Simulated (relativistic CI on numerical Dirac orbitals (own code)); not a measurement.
Slater and spin-orbit integrals, Bh⁷²⁺

Method of calculation: Dirac-Coulomb-Breit CI, separate exchange-only KLI orbitals for each configuration, model QED, unscaled Slater integrals (own radial code, finite nucleus).

Slater integrals F^k, G^k are unscaled and averaged over j, outside the closed core [Ar] 3d10; ζ comes from projecting the Hamiltonian with its Breit term on Σ l·s of the shell.

- 4s²4p⁵: ζ(4p) = 3.8425e+06 cm⁻¹; <r>(4p) = 0.2427, <r^2>(4p) = 0.06729 (bohr units).
- 4s²4p⁴4d: F^2(4p,4p) = 407480, ζ(4p) = 3.8456e+06, F^2(4p,4d) = 403660, G^1(4p,4d) = 491320, G^3(4p,4d) = 315530, ζ(4d) = 427950 cm⁻¹; <r>(4p) = 0.2427, <r^2>(4p) = 0.06729, <r>(4d) = 0.2434, <r^2>(4d) = 0.06798 (bohr units).
- 4s²4p⁴4f: F^2(4p,4p) = 407330, ζ(4p) = 3.8392e+06, F^2(4p,4f) = 416910, G^2(4p,4f) = 307300, G^4(4p,4f) = 231180, ζ(4f) = 96087 cm⁻¹; <r>(4p) = 0.2429, <r^2>(4p) = 0.06735, <r>(4f) = 0.2209, <r^2>(4f) = 0.05482 (bohr units).

Averages of the first 10 configurations, taken without configuration mixing, which lowers the lowest level and can move excited configurations by several eV; other configurations of the list can lie among them:

```tsv
Configuration	Parity	States	Average energy above the lowest level (eV)
4s²4p⁵	odd	6	239.4
4s²4p⁴4d	even	150	843.6
4s4p⁶	even	2	939.9
4s²4p⁴4f	odd	210	1241.9
4s4p⁵4d	odd	120	1536.3
4s4p⁵4f	even	168	1934.7
4s²4p³4d4f	even	2800	1847.6
4s4p⁴4d²	even	1350	2138.1
4p⁶4d	even	10	2247.5
4p⁶4f	odd	14	2646.0
```

Run time: the calculation behind this needed 2.4 s of wall time on one thread of Arm Neoverse N1. The host was shared, so the time is rough.
